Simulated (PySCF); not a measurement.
Substituent effects on chemical shifts

Parent skeleton `[CH:1]1=[CH:2][SiH2:3][CH:4]=[CH:5]1`; one hydrogen on atom 1 is replaced by X. Hydrogens on one atom are averaged.

- geometry: GFN2-xTB
- σ from GIAO-PBE0/pcSseg-1
- code: PySCF 2.14.0 with density-fitted response routines
- equivalent nuclei averaged, single conformer, in vacuum, relativity neglected

δ = σ(ref) − σ, references computed at the same level: ¹³C (σref 186.93) and ²⁹Si (σref 349.16) and ¹H (σref 31.72) vs TMS.

Parent (X = H): C1 156.7, C2 134.6, Si3 -46.1, C4 134.6, C5 156.7, H(C2) 6.26, H(Si3) 4.60, H(C4) 6.26, H(C5) 7.35 ppm. Effects are Δδ = δ(X) − δ(H), positive for deshielding.

(1) Give Δδ (ppm) for X = CCl3, Cl, NHCHO, CF3, CHCl2, 2-furyl, iPr, OCH3, OCHO.

(2) Which position responds most, and to which substituents?

Answers

(1) 
```csv
X,SMILES,C1,C2,Si3,C4,C5,H(C2),H(Si3),H(C4),H(C5)
CCl3,ClC(Cl)(Cl)C1=C[SiH2]C=C1,+9.7,-1.4,+7.4,+1.6,+0.4,+0.42,+0.16,+0.18,+0.25
Cl,ClC1=C[SiH2]C=C1,+2.5,-8.8,+2.0,+2.4,+2.2,-0.30,+0.08,+0.15,-0.34
NHCHO,O=CNC1=C[SiH2]C=C1,-2.8,-27.6,+7.5,+5.3,-3.6,+0.51,+0.19,+0.25,-0.65
CF3,FC(F)(F)C1=C[SiH2]C=C1,+0.4,+3.6,+6.4,+2.8,-2.9,+0.59,+0.14,+0.20,+0.10
CHCl2,ClC(Cl)C1=C[SiH2]C=C1,+9.0,-5.2,+7.2,+1.7,+0.0,-0.31,+0.13,+0.19,+0.38
2-furyl,C1=CC(c2ccco2)=C[SiH2]1,-1.8,-13.0,+4.7,+2.0,-2.5,+0.22,+0.21,+0.19,+0.28
iPr,CC(C)C1=C[SiH2]C=C1,+20.7,-10.6,+0.5,+2.1,-2.3,-0.54,+0.01,+0.07,+0.05
OCH3,COC1=C[SiH2]C=C1,+23.8,-51.3,+2.7,+2.4,-0.7,-2.23,+0.13,+0.13,-0.32
OCHO,O=COC1=C[SiH2]C=C1,+11.0,-23.4,+4.3,+1.6,-1.7,+0.57,+0.16,+0.14,-0.30
```

(2) C2: from -51.3 ppm with OCH3 to +3.6 ppm with CF3.

Run times: 10 timed runs behind this (PBE0/pcSseg-1 NMR shielding; inputs of 11 to 20 atoms) took 7 s to 2.5 min of wall time each (median 80 s), on one thread of AMD EPYC or Arm Neoverse N1 (where recorded). Some hosts were shared with other jobs.
